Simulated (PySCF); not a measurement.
Coordinates in bohr (charge 0 multiplicity 8):
```
Bk    0.0000    0.0000   -0.0172
H     3.0641    0.0000    2.1088
H    -3.0641    0.0000    2.1088
```

Level of theory: UPBE0 in PySCF with Bk Stuttgart RSC 1997 with ECP60, H def2-TZVP; scalar-relativistic core potentials, no spin–orbit coupling; density-fitted integrals.

This geometry of BkH2 is a stationary point at this level.

Q: What is the point group?

A: C2v.

Q: Is it a minimum?

A: Yes: all harmonic wavenumbers are real.

Q: List the harmonic modes with their infrared intensities.

A: 
```json
{"symmetry": "a1", "ω (cm⁻¹)": "390", "IR (km/mol)": "87.7"}
{"symmetry": "b2", "ω (cm⁻¹)": "1448", "IR (km/mol)": "813"}
{"symmetry": "a1", "ω (cm⁻¹)": "1503", "IR (km/mol)": "297"}
```

Q: Give the ideal-gas entropy at 298.15 K and 1 bar by parts.

A: translation 177.7, rotation 62.1, vibration 4.3, spin 17.3; total 261.4 J/(mol K).

In C2v the vibrations span 2a1 + b2. Here b1 is antisymmetric to the molecular plane and b2 lies in it.

This need not be the most stable arrangement of these atoms. Open d and f shells are described by one determinant, and the ground state may have another occupation or spin. No spin–orbit coupling is included, which matters more the heavier the element.

The PySCF run behind this (3 atoms in its input) needed 64 s of wall time on 2 threads of Intel Xeon 6975P-C (Granite Rapids). The host was shared with other jobs.
